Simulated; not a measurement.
Harmonic frequencies (cm⁻¹) at PBE0-D4/def2-TZVP from the program: 39, 42, 102, 110, 145, 151, 226, 239, 300, 465, 664, 682, 691, 731, 801, 918, 938, 940, 946, 958, 962, 984, 989, 1032, 2212, 2216, 2221, 2225, 2238, 2241.

Each molecule was computed in one conformer, which needn't be the lowest.

(1) Which molecule is it?
A. `[F][Al]([F])[N]([SiH3])[SiH3]`
B. `C=C[CH2][Al]([Cl])[Cl]`
C. `CC[O][Al]([F])[F]`
D. `C=C[CH2][AlH][F]`

Results:

(1) A.

Wall-clock times of runs on species here: PBE0-D4/def2-TZVP vibrational analysis (4 runs), 53 s to 5 min each. They ran on 4 threads of various AMD EPYC, Arm Neoverse and Intel Xeon processors. Shared hosts; development build.
